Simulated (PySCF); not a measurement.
Species: C3H8Ge.
Atom-mapped SMILES: `[CH2:1]1[CH2:2][GeH2:3][CH2:4]1` (hydrogens: H5, H6 on C1; H7, H8 on C2; H9, H10 on Ge3; H11, H12 on C4)

Geometry (PBE0-D3(BJ)/def2-SVP, Å), atoms numbered from 1 in this order:
```
atom  x, y, z in Å
C1    -0.8449    0.4942    0.2152
C2     0.3576    1.2730   -0.3732
Ge3    1.4563   -0.3501   -0.1036
C4    -0.4152   -0.9808    0.0187
H5    -1.8192    0.7496   -0.2364
H6    -0.9326    0.7117    1.2923
H7     0.2353    1.4722   -1.4495
H8     0.6179    2.2166    0.1259
H9     2.2425   -0.3895    1.2224
H10    2.3576   -0.8572   -1.2480
H11   -0.7191   -1.6855    0.8051
H12   -0.7435   -1.3821   -0.9529
```

Level: wB97X-D/def2-SVPD in PySCF, non-relativistic, on one gas-phase PBE0-D3(BJ)/def2-SVP geometry that isn't relaxed in the solvent. The solvent is an IEF-PCM continuum (Bondi radii, 1.10 Å for H, scaled by 1.2), and excitations are vertical TDDFT with non-equilibrium linear response and a frozen core. Only the electrostatic response of the medium enters. Spin–orbit coupling is left out although an atom past zinc is present.

Gas-phase singlets (H = HOMO, L = LUMO):

```csv
state,E (eV),λ (nm),f,leading configurations
S1,7.075,175,0.023,H-1→L 93%
S2,7.385,168,0.083,"H→L 85%, H-1→L+1 12%"
S3,7.562,164,0.002,"H→L+1 77%, H→L+2 17%"
S4,7.668,162,0.071,"H-1→L+1 65%, H-1→L+2 23%"
S5,8.045,154,0.115,"H→L+2 73%, H→L+1 16%"
```

Problem. How does the list change in tetrahydrofuran (ε = 7.426)?

Solution. 
```
state  E (eV)  λ (nm)      f    leading configurations  change by rank (eV)
   S1   7.040     176  0.032                 H-1→L 93%               -0.035
   S2   7.316     169  0.148                   H→L 91%               -0.069
   S3   7.568     164  0.001      H→L+1 75%, H→L+2 18%               +0.006
   S4   7.655     162  0.118  H-1→L+1 72%, H-1→L+2 19%               -0.013
   S5   7.981     155  0.162      H→L+2 73%, H→L+1 18%               -0.064
```

Problem. The ground-state energy changes by -0.020 eV from gas to tetrahydrofuran. By how much does the total energy of gas-phase S1 change?

Solution. E(S1) = E(S0) + excitation energy, so it changes by -0.020 − 0.035 = -0.055 eV: it is lowered more than the ground state, which is what a red shift means. This is the vertical state, with the slow part of the continuum still set for S0.

Problem. How do the frontier levels move from gas to tetrahydrofuran?

Solution. 
```tsv
orbital	gas (eV)	solvent (eV)	change (eV)
LUMO+2	2.56	2.65	+0.09
LUMO+1	2.09	2.17	+0.08
LUMO	1.98	2.06	+0.08
HOMO	-9.64	-9.55	+0.09
HOMO-1	-9.64	-9.55	+0.09
HOMO-2	-10.77	-10.68	+0.09
HOMO-3	-11.67	-11.57	+0.10
```

The HOMO–LUMO gap goes from 11.62 to 11.60 eV.

Rough CPU time on one thread of a shared machine: about 24 s. This is the whole response run at wB97X-D/def2-SVPD in tetrahydrofuran, SCF included.

The pairwise dispersion term of wB97X-D wasn't added to the energies; at a given geometry it leaves orbitals and properties as they are.

Timing: of two timed runs behind this (TDDFT wB97X-D/def2-SVPD; inputs of 12 atoms), the shorter needed 24 s of wall time and the longer 34 s, on one thread (processor not recorded).
